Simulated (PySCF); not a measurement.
## Computed properties of C2H4BFO2, SMILES O[C@@H]1COB1F

C2H4BFO2, SMILES O[C@@H]1COB1F. Geometry: PBE0-D3(BJ)/def2-SVP. The structure was generated by enumeration; whether it is a known compound was not checked. Other conformers were not sampled. All values are computed for the isolated molecule unless a solvent is named; none is compared with measurement here.

**Structure.** All 24 harmonic modes at PBE0-D3(BJ)/def2-SVP (PySCF) are real, so it is a minimum. With heavy atoms numbered as in [OH:1][C@@H:2]1[CH2:3][O:4][B:5]1[F:6], the shortest bond between them is B5–F6 at 1.316 Å and the longest C2–B5 at 1.594 Å.

**Vibrations.** The strongest infrared lines (harmonic, unscaled, degenerate partners summed) lie at 1555 cm⁻¹ (358 km/mol, B 60 %, H 16 %, F 10 %), 1184 cm⁻¹ (178 km/mol, H 27 %, O 27 %, B 26 %, C 16 %), 227 cm⁻¹ (71 km/mol, H 50 %, O 29 %, F 13 %). The softest mode is at 149 cm⁻¹ and the zero-point energy is 44.9 kcal/mol.

**Electronic structure.** M06-2X/def2-TZVP (PySCF) places the frontier levels at -9.46 and 0.43 eV, a gap of 9.89 eV, and gives a dipole moment of 1.18 D and a mean polarisability of 40.5 bohr³. PBE/def2-TZVP (PySCF) at the same geometry gives -6.38 and -1.24 eV, so its gap is 4.75 eV narrower. An orbital gap is neither the optical nor the fundamental gap.

**Excitations.** TDA-B3LYP/def2-SVPD (PySCF) has S1 at 5.94 eV (209 nm, f = 0.007, weak); the most intense of the 10 singlets computed lies at 7.98 eV (f = 0.04). T1 (TDA) is at 5.47 eV, 0.47 eV under S1. TDA-PBE/def2-SVPD (PySCF) puts S1 at 5.31 eV. No vertical singlet excitation falls in the visible range (under 3.1 eV).

**NMR.** GIAO shifts at KT2/pcSseg-1 (PySCF) (non-relativistic, atoms alike by connectivity averaged): ¹³C from 69.7 to 77.9 ppm against TMS; ¹H from 0.8 to 4.6 ppm against TMS; ¹⁹F at -113.9 ppm against CFCl3; ¹¹B at 14.5 ppm against BF3.
